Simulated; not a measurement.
The aim was a calculation of CH3Si, charge +1, singlet, at a GFN2-xTB geometry (a state made from the parent by changing its charge) with CCSD/6-31G**.

The input:
Input:
```yaml
crystal:
  atoms:
    - {symbol: C, position_ang: [-1.13716140, 0.13829915, 0.00803847]}
    - {symbol: Si, position_ang: [0.58617086, -0.07128885, -0.00414358]}
    - {symbol: H, position_ang: [-1.81304633, -0.69659217, 0.17657780]}
    - {symbol: H, position_ang: [-1.59552052, 1.11113481, -0.15248302]}
    - {symbol: H, position_ang: [2.02514325, -0.24629361, -0.01431551]}
basis:
  gaussian:
    orbitals: 6-31G__.json
total_charge: 1
magnetization: {spin_polarized: false}
correlation: {method: ccsd}
```
The basis file holds 6-31G** in the JSON format of the Basis Set Exchange.

It wrote (shortened):

```
Error: YAML parse error: error: line 2 column 3: crystal: missing field `lattice` (a structure is typed as `lattice` and `atoms`, a molecule's as `atoms` in Å alone, or read from a run's directory, `checkpoint`)
 --> <input>:2:3
  |
1 | crystal:
2 |   atoms:
  |   ^ crystal: missing field `lattice` (a structure is typed as `lattice` and `atoms`, a molecule's as `atoms` in Å alone, or read from a run's directory, `checkpoint`)
3 |     - {symbol: C, position_ang: [-1.13716140, 0.13829915, 0.0080384…
4 |     - {symbol: Si, position_ang: [0.58617086, -0.07128885, -0.00414…
  |
```

Q: Why isn't this the intended calculation, and what should change?

A: periodic was left out. The program stops before any SCF cycle: `Error: YAML parse error: error: line 2 column 3: crystal: missing field 'lattice' (a structure is typed as 'lattice' and 'atoms', a molecule's as 'atoms' in Å alone, or read from a run's directory, 'checkpoint')`. Mend: periodic: [false, false, false].
```diff
 crystal:
+  periodic: [false, false, false]
   atoms:
```
The mended run converges to -328.37155 Eh.
